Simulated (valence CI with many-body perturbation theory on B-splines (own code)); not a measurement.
**Cm XXXI in brief**

Computed by configuration interaction combined with many-body perturbation theory (CI+MBPT): six valence electrons over a frozen Dirac-Fock core [Kr] 4d10 4f14, a basis of 9 s, 9 p, 8 d, 6 f, 3 g, 1 h functions for each j, with the one-electron correlation potential Σ1 (screened to all orders), the two-electron term Σ2, the three-electron term Σ3, Breit, model QED; selected single and double excitations, second order for the rest, scaled by the run's own slope (own B-spline code, finite nucleus).

No measured spectrum was set against this ion. As an estimate, large intervals hold to a few tenths of a per cent, small ones and those within an open d or f shell to about a per cent. Among the levels kept, up to 320 cm⁻¹ of a level comes from second order outside the variational space, and about a tenth of that is noise between levels of different J, which matters for small intervals. The list stops below the first excitations out of the core.

Levels are named by their leading jj configuration (3d3/2^4 stands for four electrons in 3d with j = 3/2), which in mixed levels can hold well under half, so a name can repeat and another be missing.

Rates and lifetimes use the calculated energies. Strong lines usually hold to 10 to 20 %, long lifetimes can be off by a factor of two.

Problem. What is the ground level?

Solution. (5s^2 5p1/2^2 5p3/2^2) J=2, composition 68 % 5s²5p⁴ ³P + 31 % 5s²5p⁴ ¹D, g = 1.341.

Problem. Among levels below 192.57 eV, which E1 lines absorb most strongly from the ground level?

Solution. to (5s^2 5p1/2^2 5p3/2 5d5/2) J=3 at 8.778 nm, f = 0.899; to (5s 5p1/2^2 5p3/2^3) J=2 at 7.415 nm, f = 0.349; to (5s 5p1/2^2 5p3/2^3) J=1 at 7.084 nm, f = 0.215.

Problem. Name the longest-lived excited levels whose lifetime is computed, and their main decay.

Solution. (5s^2 5p1/2^2 5p3/2^2) J=0 at 5.87 eV lives 246 ms, mostly by E2 to (5s^2 5p1/2^2 5p3/2^2) J=2; (5s^2 5p1/2^2 5p3/2 5d5/2) J=4 at 132.17 eV lives 41.9 μs, mostly by M1 to (5s^2 5p1/2^2 5p3/2 5d3/2) J=3; (5s^2 5p1/2^2 5p3/2 5d3/2) J=0 at 116.81 eV lives 391 ns, mostly by E1 to (5s^2 5p1/2 5p3/2^3) J=1.

Problem. What are the static dipole polarisabilities of the lowest levels?

Solution. (5s^2 5p1/2^2 5p3/2^2) J=2 0.134; (5s^2 5p1/2^2 5p3/2^2) J=0 0.134 bohr³, of which the core gives 0.0219.

Problem. What is the ionisation energy?

Solution. 976.36 eV; NIST lists 990 ± 50 eV (theoretical).

Time and hardware: the calculation behind this took 8.6 min of wall time on one thread of Intel Xeon at 2.3 GHz. The host was shared with other jobs.
